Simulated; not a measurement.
Species: Lr. Configuration: [Rn] 5f14 6d0.5 7s1.5 7p1 (fractional occupations, a model configuration).

Calculated with a radial shooting solver on a logarithmic mesh with Libxc functionals: scalar-relativistic Kohn-Sham, r2SCAN, spin-unpolarised, spherical densities, finite nucleus; meta-GGA in the generalised Kohn-Sham scheme; Fermi nuclear charge, rms radius 5.95 fm (estimated from 0.836 A^(1/3) + 0.57 fm).

Energy parts (Ry):
total: -74992.9899
kinetic: 93229.9558
electron-nucleus: -194482.1786
Hartree: 27423.1285
exchange-correlation: -1163.8955

Orbitals (lengths in bohr, moments of r in powers of bohr):
orbital  occ.  eigenvalue (Ry)      <r>
1s          2        -11312.20  0.01142
2s          2        -2216.549  0.04789
2p          6        -1755.416  0.04633
3s          2        -580.4641   0.1240
3p          6        -455.2937   0.1311
3d         10        -365.0653   0.1202
4s          2        -157.9836   0.2657
4p          6        -117.2103   0.2913
4d         10        -82.64729   0.3010
4f         14        -48.43215   0.2898
5s          2        -37.14798   0.5372
5p          6        -24.04773   0.6115
5d         10        -12.01858   0.7025
5f         14         -1.05374   0.9877
6s          2         -5.47131    1.177
6p          6         -2.42524    1.501
6d        0.5         -0.19294    2.967
7s        1.5         -0.47126    3.455
7p          1         -0.13741    5.176

The highest occupied level is 7p at -1.870 eV. The electron density at the nucleus is 1.781e+07 e/bohr^3 (large components only). Summed over all electrons, <r^2> = 103.8 bohr^2, which gives a Langevin (diamagnetic) susceptibility term of -82.2 x 10^-6 cm^3/mol. The density falls to 0.001 e/bohr^3 at r = 5.32 bohr.

Time and hardware: the run behind this needed 0.26 s (wall time) on one thread (processor not recorded).
